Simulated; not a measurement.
Basis sets compared for BeMe(CN) (C2H3BeN). The state is a singlet with charge 0. Geometry r2SCAN-D4/def2-TZVP. The program on 4 threads of Arm Neoverse V1 on a shared host; times are rough, and most runs start from earlier orbitals.

```xyz
7

Be   -0.390    0.275   -0.086
C     0.947   -0.672    0.200
H     1.089   -1.435   -0.573
H     0.878   -1.201    1.157
H     1.870   -0.082    0.233
C    -1.731    1.229   -0.365
N    -2.663    1.886   -0.565
```

B3LYP takes the VWN-RPA correlation.

Binding counts from free atoms (Be singlet, C triplet, H doublet, N quartet) in the same basis, without a counterpoise term.

```
              level  functions  energy (Eh)  HOMO (eV)  LUMO (eV)  binding per atom (eV)  wall time
    PBE-D4/def2-SVP         66    -147.1979      -7.81      -2.25                   4.36      0.4 s
   PBE-D4/def2-TZVP        130    -147.3665      -7.90      -2.33                   4.34      0.6 s
r2SCAN-D4/def2-TZVP        130    -147.4780      -8.19      -2.02                   4.21      1.2 s
     B3LYP-D4/6-31G         42    -147.4935      -8.85      -1.36                   4.10     0.35 s
 B3LYP-D4/def2-TZVP        130    -147.5892      -9.08      -1.69                   4.23     0.75 s
   PBE0-D4/def2-SVP         66    -147.2124      -9.29      -1.40                   4.25     0.35 s
  PBE0-D4/def2-TZVP        130    -147.3790      -9.33      -1.43                   4.22      0.7 s
```

Question: Estimate the rows for PBE-D4/def2-TZVPD, r2SCAN-D4/def2-TZVPD, PBE0-D4/def2-TZVPD.

Answer: 
```csv
level,functions,energy (Eh),HOMO (eV),LUMO (eV),binding per atom (eV),wall time
PBE-D4/def2-TZVPD,160,-147.3681,-7.91,-2.36,4.34,0.85 s
r2SCAN-D4/def2-TZVPD,160,-147.4791,-8.19,-2.04,4.22,1.5 s
PBE0-D4/def2-TZVPD,160,-147.3802,-9.34,-1.46,4.23,1 s
```
